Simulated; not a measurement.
One start relaxed at several levels (unnamed code in def2-TZVP with def2 ECPs; correlated levels with the program's default frozen cores; the program runs unrestricted): [InF]+, multiplicity 2.

```xyz
2

In    -0.5552    -0.4590    -0.7278
F      0.5552     0.4590     0.7278
```
Charge +1, spin multiplicity 2.

CCSD(T) started from a stationary point reached with PBE0/def2-TZVP with def2 ECPs. Bonds are judged by distance (1.2 times the sum of covalent radii, 1.32 for bridging hydrogen, 1.5 where pieces are held stiffly; atoms across a flat four-ring of two O, N, S or halogen bridges, and doubly bridged s-block atoms, are not joined).

The multiplicity alone is fixed; the levels may sit in different spatial states.

```
level         first stationary point  lowering from it (kcal/mol)  final structure  point group  F–In bonds (Å)  lowest mode (cm⁻¹)  rough cost (core-s, shared machine)
------------  ----------------------  ---------------------------  ---------------  -----------  --------------  ------------------  -----------------------------------
PBE                          minimum                          0.0       same bonds          C∞v           1.944                 536                                   30
r2SCAN                       minimum                          0.0       same bonds          C∞v           1.911                 588                                   40
B3LYP (VWN5)                 minimum                          0.0       same bonds          C∞v           1.937                 534                                   30
PBE0                         minimum                          0.0       same bonds          C∞v           1.912                 578                                   30
CCSD(T)                      minimum                          0.0       same bonds          C∞v           1.901                 622      1000 (from a pre-relaxed start)
```

No other multiplicity that converged ends lower. Spin–orbit coupling is left out, which matters for heavy atoms.
PBE: At the end point <S²> = 0.75.
r2SCAN, B3LYP (VWN5), PBE0: At the end point <S²> = 0.76.
CCSD(T): At the end point <S²> of the reference = 0.76.
CCSD(T): Frozen orbitals beyond the core potentials: 5.
